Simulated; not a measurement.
Input (r2SCAN0/def2-TZVPD):

Input:
```yaml
crystal:
  periodic: [false, false, false]
  atoms:
    - {symbol: Si, position_ang: [-0.00000000, -0.00000000, -1.16885582]}
    - {symbol: S, position_ang: [0.00000000, 0.00000000, 1.02274885]}
basis:
  gaussian:
    orbitals: def2-TZVPD
hamiltonian:
  xc: {name: r2SCAN0}
magnetization: {spin_polarized: true, initial_magnetization: 2}
output: {forces: true}
```

End of the output:

```
integrals: 0.02 GiB planned
611 factors; their error is unknown
mean field: 0.32 GiB planned
mean field evaluation 1: about -18706.7980 eV, gradient 1.4e1 eV
mean field evaluation 2: about -18698.0285 eV, gradient 3.7e1 eV
mean field evaluation 4: about -18708.3157 eV, gradient 1.7e0 eV
mean field evaluation 8: about -18708.3377 eV, gradient 3.2e-2 eV
mean field evaluation 16: about -18708.3731 eV, gradient 7.2e-4 eV
mean field evaluation 32: about -18708.9706 eV, gradient 1.3e-1 eV
mean field -18708.96979090 eV, -687.5419584203 hartree, gradient 6.9e-6 eV, S^2 2.023464; 6 other end points of the search recorded, 0 dependent functions left out
the calculation of the forces begins
reference -18708.96980404 eV, -687.5419589033 hartree; 16, 14 occupied and 73, 75 virtual orbitals, 611 factors
Total energy: -18708.96980404 eV, -687.5419589033 hartree
Atom 0 at    -0.000000    -0.000000    -1.168856 Å, force    -0.000000    -0.000000     0.345585 eV/Å
Atom 1 at     0.000000     0.000000     1.022749 Å, force     0.000000     0.000000    -0.345585 eV/Å
Dipole moment:     0.000000    -0.000000    -0.063090 e Å
```

This is an excited triplet: at this geometry the singlet lies 2.49 eV lower at CCSD(T)/CBS(aug-cc-pV(T+d)Z,aug-cc-pV(Q+d)Z).
